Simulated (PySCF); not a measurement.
Input of a run (PBE0-D3(BJ)/def2-SVP geometry optimisation, gas phase (PySCF 2.14.0)), started from GFN2-xTB:
```
{"job": {"xc": "PBE0", "basis": "def2-SVP", "d3": "d3bj", "grid": 1, "maxiter": 30, "shake": 0.01, "kind": "geom"}, "charge": 0, "multiplicity": 1}
N     -0.364450     2.384060     1.409380
C     -0.639290     1.361300     1.003110
Si    -1.038400    -0.349010     0.331090
N     -2.496590    -0.422250    -0.444380
Se     0.501440    -0.843810    -1.320480
Si     2.467470    -0.142290    -0.384060
H     -0.896490    -1.265740     1.472610
H     -3.379610    -0.153260    -0.011110
H     -2.602380    -0.495590    -1.421940
H      2.322750     1.244820     0.020740
H      3.424090    -0.349760    -1.445640
H      2.741170    -0.996730     0.781650
```

Output (energies in Eh, forces in Eh/bohr):
```
step   0  E = -3130.53388499  max force = 0.066282
step   1  E = -3130.54113643  max force = 0.006623
step   2  E = -3130.54181302  max force = 0.001858
step   3  E = -3130.54226717  max force = 0.003517
step   4  E = -3130.54318837  max force = 0.009429
step   5  E = -3130.54380172  max force = 0.006846
step   6  E = -3130.54431724  max force = 0.001783
step   7  E = -3130.54435825  max force = 0.001059
step   8  E = -3130.54441087  max force = 0.000610
step   9  E = -3130.54444514  max force = 0.000757
step  10  E = -3130.54446011  max force = 0.000408
optimisation converged
```

Question: Summarise the run.

Answer: The energy falls by 27.8 kJ/mol over 11 energy and gradient evaluations, the largest force component goes from 0.0663 to 4.1e-04 Eh/bohr, and the atoms move by 0.409 Å rms after alignment. The bond that changes most is Si3–N4 (SiH silicon to silicon-bound nitrogen), which lengthens by 0.054 Å. Bonds longer at the end by more than 0.005 Å: 8 of 11; shorter: 2. Among the angles that change most is N4–Si3–H7, from 114.9° to 108.5°. Among the dihedrals that turn most is H7–Si3–N4–H9, from -131° to -177°. The energy never rose by more than 1e-6 Eh on the way. The first step brought 69 % of the lowering.

Question: What are the final bond lengths?

Answer: N1≡C2 1.161 Å, C2–Si3 1.875 Å, Si3–N4 1.707 Å, Si3–Se5 2.266 Å, Se5–Si6 2.300 Å, Si3–H7 1.485 Å, N4–H8 1.014 Å, N4–H9 1.013 Å, Si6–H10 1.488 Å, Si6–H11 1.491 Å, Si6–H12 1.491 Å. Numbering counts from 1 in the input's order; the species is `N#C[Si@@H](N)[Se][SiH3]`.

The run used 140 basis functions and 80 SCF cycles in all.

No frequency check. The numbers are those of one conformer.

The PBE0-D3(BJ)/def2-SVP geometry optimisation behind this (12 atoms in its input) needed 3.1 min on one thread of Arm Neoverse N1, with a peak memory of 0.56 GiB. The host was shared with other jobs.
